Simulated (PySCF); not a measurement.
All of these have the formula C4H9NOSi2. Computed with TDDFT B3LYP/def2-SVPD, vertical, gas phase, core orbitals frozen in the response (PySCF). Geometries: GFN2-xTB; one conformer of each isolated species. Triplets are in the Tamm–Dancoff approximation.

A. `C[SiH2]/C=C(\C#N)O[SiH3]`
B. `C#C[Si@@H](C)NC(=O)[SiH3]`
C. `N#CC[SiH2]C[SiH2]C=O`

Lowest singlet levels (six at most, fewer where fewer were computed) with oscillator strengths:

1. 4.67 eV (f 0.001); 6.00 eV (f 0.009); 6.11 eV (f 0.026); 6.19 eV (f 0.028); 6.26 eV (f 0.023); 6.28 eV (f 0.043); T1 4.12 eV
2. 3.35 eV (f 0.000); 5.05 eV (f 0.002); 5.76 eV (f 0.001); 6.00 eV (f 0.000); 6.22 eV (f 0.007); 6.26 eV (f 0.011); T1 2.70 eV
3. 5.18 eV (f 0.311); 5.58 eV (f 0.000); 6.25 eV (f 0.010); 6.35 eV (f 0.001); 6.40 eV (f 0.008); 6.60 eV (f 0.013); T1 3.26 eV

Problem. Which spectrum belongs to which structure?

Solution. 1 = B, 2 = C, 3 = A.
- A: S1 at 5.18 eV, HOMO→LUMO (95%); Löwdin shares by element: HOMO carbon 49% or more, oxygen 19%, nitrogen 8% (atoms not listed hold the other 25%); LUMO carbon 60% or more, nitrogen 17% (atoms not listed hold the other 23%); HOMO -7.32 and LUMO -1.94 eV.
- B: S1 at 4.67 eV, HOMO→LUMO (95%); Löwdin shares by element: HOMO oxygen 56%, carbon 14% or more, silicon 11% or more, nitrogen 7%; LUMO carbon 29% or more, oxygen 19%, silicon 14% or more, nitrogen 13% (atoms not listed hold the other 24%); HOMO -7.06 and LUMO -0.92 eV.
- C: S1 at 3.35 eV, HOMO→LUMO (94%); Löwdin shares by element: HOMO oxygen 40%, carbon 17% or more, silicon 10% or more, hydrogen 8% or more (atoms not listed hold the other 25%); LUMO carbon 42% or more, oxygen 34%, silicon 11% or more, hydrogen 6% or more; HOMO -7.36 and LUMO -2.37 eV.

Timing: 3 timed runs behind this (TDDFT B3LYP/def2-SVPD; inputs of 17 atoms) needed 1.7 to 2.1 min of wall time each, on one thread of Arm Neoverse N1 or Intel Xeon at 2.5 GHz. The hosts were shared with other jobs.
